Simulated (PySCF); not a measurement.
PySCF input for C₂H₅S, SMILES C([S])C, multiplicity 2, PBE/def2-TZVPD. Geometry: PBE0-D3(BJ)/def2-TZVP. The isomer is the one that the SMILES or the coordinates give; other isomers of the formula were not compared.

```python
import numpy as np
from pyscf import gto, scf, dft, lo
from pyscf.data import radii
from pyscf.prop.polarizability import uks as pol

mol = gto.M(
    atom='''
    C    -0.33231223   -1.61159662   -0.00000000
    C     0.61631372   -0.43028004    0.00000000
    S    -0.15923085    1.18042912   -0.00000000
    H    -0.97504130   -1.59367521    0.88173101
    H     0.22436524   -2.55330085    0.00000000
    H    -0.97504130   -1.59367521   -0.88173101
    H     1.28470103   -0.44747735    0.86928968
    H     1.28470104   -0.44747735   -0.86928969
    ''',
    basis='def2-TZVPD',
    charge=0,
    spin=1,
    max_memory=1600,
    verbose=4,
)
mf = dft.UKS(mol, xc='pbe').density_fit(auxbasis='def2-universal-jkfit')
mf.grids.level = 3
mf.conv_tol = 1e-10
mf.max_cycle = 100
mf.kernel()
fine, coarse = mf.grids, dft.Grids(mol).set(level=1).build(with_non0tab=True)
for _ in range(3):  # follow internal instabilities
    mf.grids = coarse
    mo, _, stable, _ = mf.stability(return_status=True, nroots=4)
    mf.grids = fine
    if stable:
        break
    mf.kernel(mf.make_rdm1(mo, mf.mo_occ))
mf.analyze()

# [left out here: the lines that compute and print the populations, bond orders and multipoles]
```

Log of the run:

```
PySCF version 2.14.0

[INPUT] verbose = 4
[INPUT] num. atoms = 8
[INPUT] num. electrons = 33
[INPUT] charge = 0
[INPUT] spin (= nelec alpha-beta = 2S) = 1
[INPUT] symmetry False subgroup None
[INPUT] Mole.unit = angstrom
[INPUT] Symbol           X                Y                Z      unit          X                Y                Z       unit  Magmom
[INPUT]  1 C     -0.332312230000  -1.611596620000   0.000000000000 AA   -0.627979102543  -3.045476235075   0.000000000000 Bohr   0.0
[INPUT]  2 C      0.616313720000  -0.430280040000   0.000000000000 AA    1.164664137612  -0.813111432467   0.000000000000 Bohr   0.0
[INPUT]  3 S     -0.159230850000   1.180429120000   0.000000000000 AA   -0.300902697082   2.230687746261   0.000000000000 Bohr   0.0
[INPUT]  4 H     -0.975041300000  -1.593675210000   0.881731010000 AA   -1.842561017140  -3.011609678409   1.666230124436 Bohr   0.0
[INPUT]  5 H      0.224365240000  -2.553300850000   0.000000000000 AA    0.423988855472  -4.825039320119   0.000000000000 Bohr   0.0
[INPUT]  6 H     -0.975041300000  -1.593675210000  -0.881731010000 AA   -1.842561017140  -3.011609678409  -1.666230124436 Bohr   0.0
[INPUT]  7 H      1.284701030000  -0.447477350000   0.869289680000 AA    2.427733098647  -0.845609638446   1.642719418111 Bohr   0.0
[INPUT]  8 H      1.284701040000  -0.447477350000  -0.869289690000 AA    2.427733117544  -0.845609638446  -1.642719437008 Bohr   0.0

nuclear repulsion = 98.4639768973583
number of shells = 67
number of NR pGTOs = 231
number of NR cGTOs = 165
basis = def2-TZVPD
ecp = {}


******** <class 'pyscf.df.df_jk.DFUKS'> ********
method = DFUKS
initial guess = minao
damping factor = 0
level_shift factor = 0
DIIS = <class 'pyscf.scf.diis.CDIIS'>
diis_start_cycle = 1
diis_space = 8
diis_damp = 0
SCF conv_tol = 1e-10
SCF conv_tol_grad = None
SCF max_cycles = 100
direct_scf = False
number electrons alpha = 17  beta = 16
XC library pyscf.dft.libxc version 7.1.2
    S. Lehtola, C. Steigemann, M. J. T. Oliveira, and M. A. L. Marques,  SoftwareX 7, 1–5 (2018)
XC functionals = pbe
    J. P. Perdew, K. Burke, and M. Ernzerhof,  Phys. Rev. Lett. 77, 3865 (1996)
    J. P. Perdew, K. Burke, and M. Ernzerhof,  Phys. Rev. Lett. 78, 1396 (1997)
    J. P. Perdew, K. Burke, and M. Ernzerhof,  Phys. Rev. Lett. 77, 3865 (1996)
    J. P. Perdew, K. Burke, and M. Ernzerhof,  Phys. Rev. Lett. 78, 1396 (1997)
radial grids:
    Treutler-Ahlrichs [JCP 102, 346 (1995); DOI:10.1063/1.469408] (M4) radial grids

becke partition: Becke, JCP 88, 2547 (1988); DOI:10.1063/1.454033
pruning grids: <function nwchem_prune>
grids dens level: 3
symmetrized grids: False
atomic radii adjust function: <function treutler_atomic_radii_adjust>
small_rho_cutoff = 0
Set gradient conv threshold to 1e-05
tot grids = 96160
init E= -477.12383206281
  alpha nocc = 17  HOMO = -0.25324075952823  LUMO = -0.0388396887708589
  beta  nocc = 16  HOMO = -0.258635645086332  LUMO = -0.253240759528229

WARN: HOMO -0.25324075952823 >= LUMO -0.253240759528229

cycle= 1 E= -477.081538320693  delta_E= 0.0423  |g|= 0.287  |ddm|=  1.7
  alpha nocc = 17  HOMO = -0.171963192408786  LUMO = 0.0061081140437102

WARN: beta  nocc = 16  HOMO -0.160062706143072 >= LUMO -0.159347919046915


WARN: HOMO -0.160062706143072 >= LUMO -0.159347919046915

cycle= 2 E= -477.021707696617  delta_E= 0.0598  |g|= 0.438  |ddm|= 0.959
  alpha nocc = 17  HOMO = -0.20119828111654  LUMO = -0.0132146619199531
  beta  nocc = 16  HOMO = -0.189003765029078  LUMO = -0.178945211731981
  HOMO = -0.189003765029  LUMO = -0.178945211732  gap/eV = 0.27371
cycle= 3 E= -477.123888526305  delta_E= -0.102  |g|= 0.0614  |ddm|= 0.418
  alpha nocc = 17  HOMO = -0.212774383568117  LUMO = -0.0121584904285257
  beta  nocc = 16  HOMO = -0.201040901500662  LUMO = -0.18695100266496
  HOMO = -0.201040901501  LUMO = -0.186951002665  gap/eV = 0.38341
cycle= 4 E= -477.12566030255  delta_E= -0.00177  |g|= 0.0334  |ddm|= 0.115
  alpha nocc = 17  HOMO = -0.209646690455902  LUMO = -0.0126448563563315
  beta  nocc = 16  HOMO = -0.19816430994588  LUMO = -0.182941392897656
  HOMO = -0.198164309946  LUMO = -0.182941392898  gap/eV = 0.41424
cycle= 5 E= -477.126222910714  delta_E= -0.000563  |g|= 0.0063  |ddm|= 0.0326
  alpha nocc = 17  HOMO = -0.208754452316654  LUMO = -0.0124387997853006
  beta  nocc = 16  HOMO = -0.197356742787963  LUMO = -0.18154966439952
  HOMO = -0.197356742788  LUMO = -0.1815496644  gap/eV = 0.43013
cycle= 6 E= -477.126241005935  delta_E= -1.81e-05  |g|= 0.00236  |ddm|= 0.00984
  alpha nocc = 17  HOMO = -0.209127959132481  LUMO = -0.0124998111122672
  beta  nocc = 16  HOMO = -0.197771325432457  LUMO = -0.181754393016626
  HOMO = -0.197771325432  LUMO = -0.181754393017  gap/eV = 0.43584
cycle= 7 E= -477.126243581557  delta_E= -2.58e-06  |g|= 0.000634  |ddm|= 0.00349
  alpha nocc = 17  HOMO = -0.208957800845461  LUMO = -0.0124820533905989
  beta  nocc = 16  HOMO = -0.197611358557995  LUMO = -0.181560053384432
[...]
pop of  0 C 5dx2-y2    0.00004 | 0.00005
pop of  0 C 4f-3      0.00002 | 0.00002
pop of  0 C 4f-2      0.00001 | 0.00001
pop of  0 C 4f-1      0.00002 | 0.00002
pop of  0 C 4f+0      0.00001 | 0.00001
pop of  0 C 4f+1      0.00062 | 0.00062
pop of  0 C 4f+2      0.00004 | 0.00002
pop of  0 C 4f+3      0.00034 | 0.00035
pop of  1 C 1s        0.99993 | 0.99993
pop of  1 C 2s        0.52063 | 0.52397
pop of  1 C 3s        0.00121 | 0.00120
pop of  1 C 4s        0.00079 | 0.00078
pop of  1 C 5s        0.00012 | 0.00012
pop of  1 C 6s        0.00021 | 0.00020
pop of  1 C 2px       0.53481 | 0.54144
pop of  1 C 2py       0.48667 | 0.49758
pop of  1 C 2pz       0.57258 | 0.56177
pop of  1 C 3px       0.00088 | 0.00086
pop of  1 C 3py       0.00095 | 0.00097
pop of  1 C 3pz       0.00073 | 0.00062
pop of  1 C 4px       0.00014 | 0.00014
pop of  1 C 4py       0.00033 | 0.00031
pop of  1 C 4pz       0.00017 | 0.00008
pop of  1 C 3dxy      0.00108 | 0.00119
pop of  1 C 3dyz      0.00069 | 0.00025
pop of  1 C 3dz^2     0.00041 | 0.00045
pop of  1 C 3dxz      0.00069 | 0.00037
pop of  1 C 3dx2-y2    0.00081 | 0.00087
pop of  1 C 4dxy      0.00004 | 0.00006
pop of  1 C 4dyz      0.00008 | 0.00007
pop of  1 C 4dz^2     0.00010 | 0.00008
pop of  1 C 4dxz      0.00020 | 0.00020
pop of  1 C 4dx2-y2    0.00019 | 0.00019
pop of  1 C 5dxy      0.00019 | 0.00021
pop of  1 C 5dyz      0.00009 | 0.00006
pop of  1 C 5dz^2     0.00008 | 0.00008
pop of  1 C 5dxz      0.00006 | 0.00001
pop of  1 C 5dx2-y2    0.00014 | 0.00017
pop of  1 C 4f-3      0.00006 | 0.00006
pop of  1 C 4f-2      0.00000 | 0.00000
pop of  1 C 4f-1      0.00005 | 0.00006
pop of  1 C 4f+0      0.00003 | 0.00003
pop of  1 C 4f+1      0.00066 | 0.00063
pop of  1 C 4f+2      0.00003 | 0.00003
pop of  1 C 4f+3      0.00041 | 0.00040
pop of  2 S 1s        0.99999 | 0.99999
pop of  2 S 2s        0.99981 | 0.99981
pop of  2 S 3s        0.93050 | 0.92189
pop of  2 S 4s        0.00163 | 0.00173
pop of  2 S 5s        0.00016 | 0.00016
pop of  2 S 6s        0.00009 | 0.00009
pop of  2 S 2px       0.99994 | 0.99994
pop of  2 S 2py       0.99991 | 0.99991
pop of  2 S 2pz       0.99994 | 0.99982
pop of  2 S 3px       0.90308 | 0.90104
pop of  2 S 3py       0.65058 | 0.64297
pop of  2 S 3pz       0.98903 | 0.06405
pop of  2 S 4px       0.00191 | 0.00222
pop of  2 S 4py       0.00159 | 0.00156
pop of  2 S 4pz       0.00120 | 0.00074
pop of  2 S 5px       0.00010 | 0.00011
pop of  2 S 5py       0.00044 | 0.00047
pop of  2 S 5pz       0.00004 | 0.00003
pop of  2 S 6px       0.00009 | 0.00010
pop of  2 S 6py       0.00008 | 0.00009
pop of  2 S 6pz       0.00005 | 0.00000
pop of  2 S 7px       0.00001 | 0.00001
pop of  2 S 7py       0.00004 | 0.00004
pop of  2 S 7pz       0.00001 | 0.00000
pop of  2 S 3dxy      0.00241 | 0.00234
pop of  2 S 3dyz      0.00117 | 0.00077
pop of  2 S 3dz^2     0.00266 | 0.00114
pop of  2 S 3dxz      0.00066 | 0.00053
pop of  2 S 3dx2-y2    0.00226 | 0.00216
pop of  2 S 4dxy      0.00012 | 0.00013
pop of  2 S 4dyz      0.00017 | 0.00016
pop of  2 S 4dz^2     0.00002 | 0.00001
pop of  2 S 4dxz      0.00002 | 0.00002
pop of  2 S 4dx2-y2    0.00011 | 0.00011
pop of  2 S 5dxy      0.00016 | 0.00018
pop of  2 S 5dyz      0.00004 | 0.00003
pop of  2 S 5dz^2     0.00008 | 0.00005
pop of  2 S 5dxz      0.00001 | 0.00001
pop of  2 S 5dx2-y2    0.00014 | 0.00016
pop of  2 S 4f-3      0.00012 | 0.00012
pop of  2 S 4f-2      0.00006 | 0.00003
pop of  2 S 4f-1      0.00005 | 0.00011
pop of  2 S 4f+0      0.00010 | 0.00002
pop of  2 S 4f+1      0.00010 | 0.00004
pop of  2 S 4f+2      0.00004 | 0.00000
pop of  2 S 4f+3      0.00014 | 0.00014
pop of  3 H 1s        0.43488 | 0.43339
pop of  3 H 2s        0.00171 | 0.00173
pop of  3 H 3s        0.00124 | 0.00124
pop of  3 H 2px       0.00019 | 0.00020
pop of  3 H 2py       0.00009 | 0.00010
pop of  3 H 2pz       0.00018 | 0.00018
pop of  3 H 3px       0.00016 | 0.00016
pop of  3 H 3py       0.00036 | 0.00037
pop of  3 H 3pz       0.00013 | 0.00012
pop of  4 H 1s        0.43631 | 0.43750
pop of  4 H 2s        0.00157 | 0.00158
pop of  4 H 3s        0.00117 | 0.00117
pop of  4 H 2px       0.00008 | 0.00008
pop of  4 H 2py       0.00032 | 0.00032
pop of  4 H 2pz       0.00006 | 0.00005
pop of  4 H 3px       0.00025 | 0.00024
pop of  4 H 3py       0.00011 | 0.00012
pop of  4 H 3pz       0.00023 | 0.00021
pop of  5 H 1s        0.43488 | 0.43339
pop of  5 H 2s        0.00171 | 0.00173
pop of  5 H 3s        0.00124 | 0.00124
pop of  5 H 2px       0.00019 | 0.00020
pop of  5 H 2py       0.00009 | 0.00010
pop of  5 H 2pz       0.00018 | 0.00018
pop of  5 H 3px       0.00016 | 0.00016
pop of  5 H 3py       0.00036 | 0.00037
pop of  5 H 3pz       0.00013 | 0.00012
pop of  6 H 1s        0.44004 | 0.40879
pop of  6 H 2s        0.00194 | 0.00187
pop of  6 H 3s        0.00137 | 0.00133
pop of  6 H 2px       0.00023 | 0.00023
pop of  6 H 2py       0.00031 | 0.00026
pop of  6 H 2pz       0.00024 | 0.00022
pop of  6 H 3px       0.00021 | 0.00017
pop of  6 H 3py       0.00040 | 0.00042
pop of  6 H 3pz       0.00018 | 0.00014
pop of  7 H 1s        0.44004 | 0.40879
pop of  7 H 2s        0.00194 | 0.00187
pop of  7 H 3s        0.00137 | 0.00133
pop of  7 H 2px       0.00023 | 0.00023
pop of  7 H 2py       0.00031 | 0.00026
pop of  7 H 2pz       0.00024 | 0.00022
pop of  7 H 3px       0.00021 | 0.00017
pop of  7 H 3py       0.00040 | 0.00042
pop of  7 H 3pz       0.00018 | 0.00014
In total            17.00000 | 16.00000
 [note: PySCF takes these on meta-Lowdin orbitals]
 ** Mulliken atomic charges   ( Nelec_alpha | Nelec_beta ) **
charge of  0C =     -0.35135  (     3.17499      3.17637 )
charge of  1C =     -0.26171  (     3.12628      3.13543 )
charge of  2S =     -0.03592  (     8.49087      7.54504 )
charge of  3H =      0.12355  (     0.43896      0.43749 )
charge of  4H =      0.11863  (     0.44010      0.44128 )
charge of  5H =      0.12355  (     0.43896      0.43749 )
charge of  6H =      0.14162  (     0.44493      0.41345 )
charge of  7H =      0.14162  (     0.44493      0.41345 )
Dipole moment(X, Y, Z, Debye):  0.78931, -1.69650,  0.00000
Mulliken charges [-0.6762 -0.1015 -0.2273  0.2078  0.2132  0.2078  0.1881  0.1881] spin [-4.160e-02 -4.010e-02  9.841e-01  7.400e-03  7.000e-04  7.400e-03
  4.100e-02  4.100e-02]
lowdin charges [-0.2007 -0.7288  0.5955  0.0669  0.0702  0.0669  0.065   0.065 ] spin [ 1.900e-03  1.177e-01  8.284e-01  1.100e-03 -8.000e-04  1.100e-03
  2.540e-02  2.540e-02]
meta_lowdin charges [-0.3514 -0.2617 -0.0359  0.1236  0.1186  0.1236  0.1416  0.1416] spin [-0.0014 -0.0092  0.9458  0.0015 -0.0012  0.0015  0.0315  0.0315]
bond order C1-C2: Mayer 0.875, Wiberg (Lowdin) 1.468
bond order C1-S3: Mayer 0.057, Wiberg (Lowdin) 0.342
bond order C2-S3: Mayer 0.978, Wiberg (Lowdin) 2.096
bond order C1-H4: Mayer 0.962, Wiberg (Lowdin) 0.869
bond order C2-H4: Mayer 0.011, Wiberg (Lowdin) 0.177
bond order C1-H5: Mayer 0.960, Wiberg (Lowdin) 0.874
bond order C2-H5: Mayer 0.011, Wiberg (Lowdin) 0.166
bond order H4-H5: Mayer 0.056, Wiberg (Lowdin) 0.112
bond order C1-H6: Mayer 0.962, Wiberg (Lowdin) 0.869
bond order C2-H6: Mayer 0.011, Wiberg (Lowdin) 0.177
bond order H4-H6: Mayer 0.064, Wiberg (Lowdin) 0.112
bond order H5-H6: Mayer 0.056, Wiberg (Lowdin) 0.112
bond order C1-H7: Mayer 0.016, Wiberg (Lowdin) 0.160
bond order C2-H7: Mayer 0.938, Wiberg (Lowdin) 0.843
bond order S3-H7: Mayer 0.066, Wiberg (Lowdin) 0.205
bond order C1-H8: Mayer 0.016, Wiberg (Lowdin) 0.160
bond order C2-H8: Mayer 0.938, Wiberg (Lowdin) 0.843
bond order S3-H8: Mayer 0.066, Wiberg (Lowdin) 0.205
bond order H7-H8: Mayer 0.054, Wiberg (Lowdin) 0.108
dipole / D [ 0.7893 -1.6965  0.    ] traceless quadrupole (Buckingham) / D A [[-0.5503 -1.1464 -0.    ]
 [-1.1464 -1.7769 -0.    ]
 [-0.     -0.      2.3273]]
ESP charges [-0.2964  0.3104 -0.2475  0.0808  0.0584  0.0808  0.0067  0.0067]
Isotropic polarizability 50.0368590425
Polarizability anisotropy 17.8238351155
 [note: in bohr^3; PySCF takes this from the diagonal elements only and leaves out xy = -1.52, so the full anisotropy is slightly larger]
```

The calculation finished and met its thresholds. Plain Löwdin charges and Wiberg indices depend strongly on the basis and are distorted in a diffuse one like this: the C–S bond is single (Mayer 0.978), despite its Wiberg index of 2.096.

Cost: very roughly 2.0 core-minutes.
